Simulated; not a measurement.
Reactions of H4O2SiSn (`[OH][Sn][O][SiH3]`).

Gas-phase electronic energies from the program, PBE0-D4/def2-TZVP geometries. CBS: MP2 limit from def2 TZ/QZ plus the TZ coupled-cluster correction, frozen cores. This one scheme is used for every species. Elements past krypton have def2 core potentials. For Cd, Sn outer-core shells are correlated without core-valence functions, which leaves a few kJ/mol of doubt a bond. Each species was taken in one conformer, which may not be the lowest.

Problem. Order these by ΔE at CCSD(T)/CBS, lowest first. (An estimate is asked.)
A. `[OH][Sn][O][SiH3]` + `NCN[SiH3]` → `NC([SiH3])N[SiH3]` + `[OH][Sn][OH]`
B. `[OH][Sn][O][SiH3]` + `CS[SiH](Cl)Cl` → `C[S][Sn][O][SiH3]` + `O[SiH](Cl)Cl`
C. `[OH][Sn][O][SiH3]` + `[NH2][Cd][OH]` → `[NH2][Cd][O][SiH3]` + `[OH][Sn][OH]`
D. `[OH][Sn][O][SiH3]` + `CC(=O)O[SiH3]` → `O=C([SiH3])O[SiH3]` + `C[O][Sn][OH]`
E. `[OH][Sn][O][SiH3]` + `[NH2][AlH][OH]` → `[OH][AlH][NH][SiH3]` + `[OH][Sn][OH]`
F. `[OH][Sn][O][SiH3]` + `BB1CC1` → `[SiH3]BB1CC1` + `[OH][Sn][OH]`

Solution. B (-66.3 kJ/mol), C (-2.2 kJ/mol), E (+53.5 kJ/mol), F (+105.9 kJ/mol), A (+134.2 kJ/mol), D (+213.2 kJ/mol).

Largest T1 diagnostic: 0.018, for `[OH][Sn][OH]`.

Wall-clock times of runs on species here: PBE0-D4/def2-TZVP vibrational analysis (10 runs), 38 s to 8.4 min each. They ran on 2 to 4 threads of various AMD EPYC, Arm Neoverse and Intel Xeon processors (where recorded). Some shared hosts; development build.
